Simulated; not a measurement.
Basis sets compared for Gd(fmdH)3 (C3H9GdN6). Total charge 0; octet. Geometry PBE-D4/def2-SVP. The program on 4 threads of Arm Neoverse V1 on a shared host; times are rough, and most runs start from earlier orbitals.

```
atom    x (Å)    y (Å)    z (Å)
 Gd1  -0.0004  -0.0004   0.0002
  N2  -0.1662  -0.3407   2.3693
  C3  -0.9449   0.7291   2.5265
  N4  -1.2655   1.4380   1.4444
  H5   0.0507  -0.8358   3.2359
  H6  -1.3182   1.0252   3.5394
  H7  -1.8694   2.2406   1.6293
  N8   0.1846  -2.2644  -0.7708
  C9  -1.0435  -2.2493  -1.2885
 N10  -1.7633  -1.1347  -1.1665
 H11   0.6819  -3.1484  -0.8900
 H12  -1.4588  -3.1483  -1.8104
 H13  -2.6915  -1.1833  -1.5902
 N14   2.2729   0.7384  -0.1978
 C15   1.9885   1.5204  -1.2387
 N16   0.7288   1.5571  -1.6717
 H17   3.2554   0.7474   0.0811
 H18   2.7856   2.1293  -1.7356
 H19   0.5733   2.1799  -2.4661
```

In the def2 sets Gd takes a core potential; there is no spin–orbit coupling.

| level | functions | energy (Eh) | HOMO (eV) | LUMO (eV) | wall time |
| --- | --- | --- | --- | --- | --- |
| PBE-D4/def2-SVP | 248 | -1213.2067 | -4.66 | -2.18 | 11 s |
| PBE0-D4/def2-SVP | 248 | -1213.1330 | -5.88 | 0.41 | 18 s |

(1) Estimate the rows for PBE-D4/def2-TZVP (with forces), PBE0-D4/def2-TZVP.

## Answers

(1) 
```json
{"level": "PBE-D4/def2-TZVP (with forces)", "functions": "425", "energy (Eh)": "-1213.7292", "HOMO (eV)": "-4.95", "LUMO (eV)": "-2.46", "wall time": "24 s"}
{"level": "PBE0-D4/def2-TZVP", "functions": "425", "energy (Eh)": "-1213.6472", "HOMO (eV)": "-6.12", "LUMO (eV)": "0.14", "wall time": "45 s"}
```
